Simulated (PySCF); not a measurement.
A geometry optimisation, step by step.

[WMe(CO)5]-, C₆H₃O₅W (charge -1 and singlet state).
Bonds: W1–C2, W1–C6, W1–C8, W1–C10, W1–C12, W1–C14, C6–O7, C8–O9, C10–O11, C12–O13, C14–O15. Hydrogens: H3, H4, H5 on C2.

Method: PBE0-D3(BJ)/def2-SVP geometry optimisation, gas phase, def2 core potentials past Kr in PySCF; density fitting, grid level 1; the optimiser is geomeTRIC in internal coordinates, started from a GFN2-xTB structure with every atom displaced at random (about 0.03 Å). The frame can shift and turn from step to step; on so coarse a grid that alone can change the energy by a few meV, and forces under 0.02 eV/Å are noise.

Step 0: E = -18304.3414 eV, largest atomic force 6.230 eV/Å
```
atom  x, y, z in Å  |  force x, y, z in eV/Å
W1      0.069   -0.081   -0.434   -3.065   4.436  -0.864
C2     -0.045   -0.003    1.861    0.012   0.672  -1.067
H3      0.893    0.187    2.295    2.002   0.663   0.633
H4     -0.279   -0.927    2.294   -1.020  -1.964   0.769
H5     -0.696    0.763    2.251   -0.726   0.489   0.215
C6      0.009    0.006   -2.441    0.674  -0.713   0.827
O7      0.055   -0.016   -3.592   -0.284   0.272  -1.113
C8      2.036    0.009   -0.356   -3.817  -0.821  -0.203
O9      3.133    0.009   -0.177    5.801   0.313   0.621
C10    -1.984   -0.008   -0.304   -2.175  -0.492   0.390
O11    -3.150   -0.005   -0.188    2.002   0.191  -0.264
C12     0.030    1.981   -0.317   -0.108   3.271   0.083
O13    -0.069    3.158   -0.257    0.249  -2.960  -0.066
C14    -0.039   -1.979   -0.332    0.965  -6.154   0.099
O15     0.004   -3.170   -0.259   -0.510   2.797  -0.057
```

Step 1: E = -18305.1287 eV, largest atomic force 1.265 eV/Å
```
atom  x, y, z in Å  |  force x, y, z in eV/Å
W1      0.018   -0.039   -0.458   -0.513   0.717  -0.161
C2      0.011    0.026    1.887    0.413  -0.098  -0.002
H3      1.018    0.242    2.280    0.097   0.144  -0.004
H4     -0.243   -0.945    2.333   -0.289  -0.094   0.037
H5     -0.653    0.800    2.302   -0.161  -0.033   0.013
C6     -0.025   -0.006   -2.482    0.385  -0.249   0.659
O7     -0.025   -0.009   -3.642   -0.134   0.107  -0.339
C8      2.081   -0.034   -0.261   -1.146  -0.136  -0.170
O9      3.211   -0.034   -0.065    0.721   0.044   0.082
C10    -2.048    0.006   -0.381    0.388  -0.188   0.116
O11    -3.201    0.027   -0.308    0.075   0.052  -0.034
C12    -0.031    2.040   -0.311   -0.064  -0.227  -0.191
O13    -0.132    3.189   -0.221    0.112  -0.351   0.060
C14    -0.016   -2.087   -0.358    0.244  -0.947  -0.005
O15     0.001   -3.252   -0.271   -0.128   1.258  -0.060
```

Step 2: E = -18305.1897 eV, largest atomic force 0.504 eV/Å
```
atom  x, y, z in Å  |  force x, y, z in eV/Å
W1      0.017   -0.016   -0.453    0.300  -0.116  -0.070
C2     -0.030    0.009    1.902    0.269  -0.101   0.149
H3      0.970    0.238    2.327   -0.175  -0.008  -0.086
H4     -0.324   -0.973    2.322   -0.038   0.153  -0.055
H5     -0.727    0.768    2.302   -0.006  -0.062  -0.029
C6      0.023    0.002   -2.455   -0.010  -0.064  -0.042
O7      0.018    0.017   -3.619   -0.002   0.019  -0.054
C8      2.067   -0.028   -0.337    0.034   0.064   0.215
O9      3.214   -0.023   -0.197   -0.064  -0.028  -0.102
C10    -2.011   -0.001   -0.333   -0.024   0.004  -0.020
O11    -3.161    0.018   -0.241   -0.267  -0.009   0.039
C12    -0.013    2.019   -0.343   -0.082  -0.299   0.000
O13    -0.088    3.164   -0.253    0.058   0.498   0.044
C14     0.006   -2.061   -0.339    0.031   0.092   0.000
O15     0.006   -3.210   -0.237   -0.023  -0.145   0.011
```

Step 3: E = -18305.2007 eV, largest atomic force 0.141 eV/Å
```
atom  x, y, z in Å  |  force x, y, z in eV/Å
W1      0.012   -0.018   -0.458    0.024   0.003   0.013
C2     -0.010    0.012    1.896    0.099  -0.053   0.070
H3      0.987    0.247    2.312   -0.070  -0.002  -0.023
H4     -0.310   -0.963    2.319   -0.013   0.048  -0.022
H5     -0.710    0.768    2.293   -0.011  -0.010  -0.013
C6      0.013   -0.010   -2.463    0.004   0.003  -0.042
O7      0.004    0.003   -3.627    0.009  -0.005   0.013
C8      2.056   -0.014   -0.307    0.028   0.003   0.022
O9      3.202   -0.005   -0.163   -0.036  -0.009  -0.022
C10    -2.032   -0.015   -0.348   -0.012   0.025  -0.007
O11    -3.184   -0.004   -0.259    0.006  -0.015   0.016
C12    -0.003    2.025   -0.330   -0.114  -0.026  -0.036
O13    -0.052    3.174   -0.229    0.070   0.054   0.024
C14     0.000   -2.063   -0.346    0.026   0.125  -0.008
O15    -0.006   -3.212   -0.246   -0.011  -0.140   0.014
```

Step 4: E = -18305.2027 eV, largest atomic force 0.083 eV/Å
```
atom  x, y, z in Å  |  force x, y, z in eV/Å
W1      0.014   -0.015   -0.457   -0.055   0.022  -0.029
C2     -0.018    0.007    1.898    0.006  -0.005  -0.007
H3      0.972    0.243    2.322    0.009   0.004   0.004
H4     -0.324   -0.968    2.314   -0.003  -0.012   0.001
H5     -0.725    0.759    2.288   -0.006   0.011  -0.005
C6      0.021   -0.009   -2.465   -0.017   0.011  -0.001
O7      0.017    0.003   -3.630    0.012  -0.011   0.030
C8      2.057   -0.014   -0.319   -0.011   0.019   0.026
O9      3.204   -0.008   -0.190    0.011  -0.010  -0.012
C10    -2.033   -0.013   -0.336   -0.028   0.005  -0.021
O11    -3.184   -0.007   -0.238    0.064  -0.008   0.012
C12    -0.006    2.033   -0.335   -0.024   0.032   0.009
O13    -0.039    3.183   -0.231    0.029  -0.078  -0.005
C14     0.008   -2.060   -0.340    0.019   0.001  -0.004
O15     0.002   -3.210   -0.236   -0.006   0.019   0.002
```

Step 5: E = -18305.2034 eV, largest atomic force 0.041 eV/Å
```
atom  x, y, z in Å  |  force x, y, z in eV/Å
W1      0.011   -0.013   -0.459   -0.028  -0.009  -0.002
C2     -0.020    0.008    1.896   -0.038   0.007  -0.013
H3      0.968    0.247    2.322    0.023   0.001   0.012
H4     -0.328   -0.966    2.311    0.008  -0.018   0.006
H5     -0.730    0.760    2.283    0.004   0.008   0.000
C6      0.020   -0.011   -2.466   -0.012   0.019  -0.006
O7      0.019   -0.002   -3.630    0.009  -0.011   0.008
C8      2.053   -0.007   -0.319    0.018  -0.004  -0.004
O9      3.201   -0.001   -0.194   -0.007  -0.001   0.002
C10    -2.034   -0.019   -0.336   -0.001   0.003  -0.015
O11    -3.184   -0.019   -0.232    0.009  -0.004   0.010
C12    -0.001    2.032   -0.331   -0.004   0.034   0.000
O13    -0.018    3.181   -0.221    0.009  -0.035  -0.001
C14     0.009   -2.058   -0.342    0.010  -0.025   0.004
O15     0.001   -3.208   -0.237    0.002   0.034  -0.001
```

Step 6: E = -18305.2036 eV, largest atomic force 0.027 eV/Å
```
atom  x, y, z in Å  |  force x, y, z in eV/Å
W1      0.009   -0.011   -0.460   -0.004  -0.004  -0.002
C2     -0.024    0.007    1.895   -0.025   0.007  -0.009
H3      0.965    0.246    2.323    0.010  -0.002   0.004
H4     -0.331   -0.968    2.310    0.006  -0.006   0.004
H5     -0.734    0.759    2.282    0.005   0.001   0.001
C6      0.019   -0.009   -2.467   -0.004   0.007   0.003
O7      0.021   -0.004   -3.631    0.003  -0.004  -0.005
C8      2.052   -0.005   -0.321    0.004  -0.004  -0.005
O9      3.200   -0.001   -0.198   -0.005   0.000   0.004
C10    -2.036   -0.020   -0.335    0.009   0.002  -0.004
O11    -3.185   -0.024   -0.225   -0.009  -0.002   0.004
C12     0.001    2.033   -0.331    0.004   0.001   0.004
O13    -0.007    3.183   -0.220    0.001   0.005   0.000
C14     0.011   -2.055   -0.342    0.000  -0.004  -0.001
O15     0.005   -3.205   -0.235    0.006   0.002   0.002
```

Step 7: E = -18305.2037 eV, largest atomic force under 0.02 eV/Å
```
atom  x, y, z in Å  |  force x, y, z in eV/Å
W1      0.008   -0.010   -0.461    0.005  -0.001  -0.002
C2     -0.027    0.008    1.894   -0.003   0.002  -0.001
H3      0.962    0.247    2.322   -0.001  -0.002  -0.002
H4     -0.334   -0.968    2.309    0.001   0.002   0.000
H5     -0.736    0.760    2.280    0.001  -0.003   0.002
C6      0.018   -0.008   -2.468    0.002   0.000   0.003
O7      0.022   -0.006   -3.632   -0.002   0.001  -0.006
C8      2.051   -0.006   -0.323   -0.007   0.000  -0.002
O9      3.199   -0.003   -0.200    0.004  -0.001   0.003
C10    -2.037   -0.022   -0.334   -0.001   0.001   0.003
O11    -3.186   -0.028   -0.220   -0.006  -0.001   0.000
C12     0.002    2.034   -0.329    0.007  -0.008  -0.002
O13    -0.001    3.184   -0.216   -0.003   0.009   0.002
C14     0.014   -2.054   -0.343   -0.006   0.004  -0.001
O15     0.012   -3.204   -0.235    0.007  -0.004   0.002
```

Question: Summarise the path.

Answer: The energy falls by 83.20 kJ/mol from step 0 to step 7; nine tenths of that is first reached at step 1. It falls at every step. The largest force goes from 6.230 to under 0.02 eV/Å. Among the bonds W1–C14 changes most, from 1.904 to 2.047 Å; the atoms move by 0.066 Å rms after alignment.

Question: Follow the three bonds and two angles with the largest change from start to end.

Answer: 
| step | E above end (kJ/mol) | largest force (eV/Å) | W1–C14 (Å) | W1–C8 (Å) | C2–H4 (Å) | H3–C2–H4 (°) | C8–W1–C14 (°) |
| --- | --- | --- | --- | --- | --- | --- | --- |
| 0 | 83.20 | 6.230 | 1.904 | 1.971 | 1.046 | 100.9 | 95.7 |
| 1 | 7.23 | 1.265 | 2.051 | 2.072 | 1.099 | 103.9 | 90.8 |
| 2 | 1.35 | 0.504 | 2.048 | 2.054 | 1.108 | 106.1 | 89.8 |
| 3 | 0.29 | 0.141 | 2.048 | 2.049 | 1.105 | 106.7 | 90.2 |
| 4 | 0.09 | 0.083 | 2.048 | 2.047 | 1.103 | 107.1 | 90.0 |
| 5 | 0.03 | 0.041 | 2.048 | 2.047 | 1.103 | 107.3 | 90.0 |
| 6 | 0.01 | 0.027 | 2.048 | 2.048 | 1.103 | 107.2 | 89.9 |
| 7 | 0.00 | under 0.02 | 2.047 | 2.048 | 1.103 | 107.1 | 89.7 |

The cost below is that of the whole optimisation. On one thread of an Intel Xeon 6975P-C (shared host), this took 4.2 min wall and 0.97 GiB of memory at its peak.
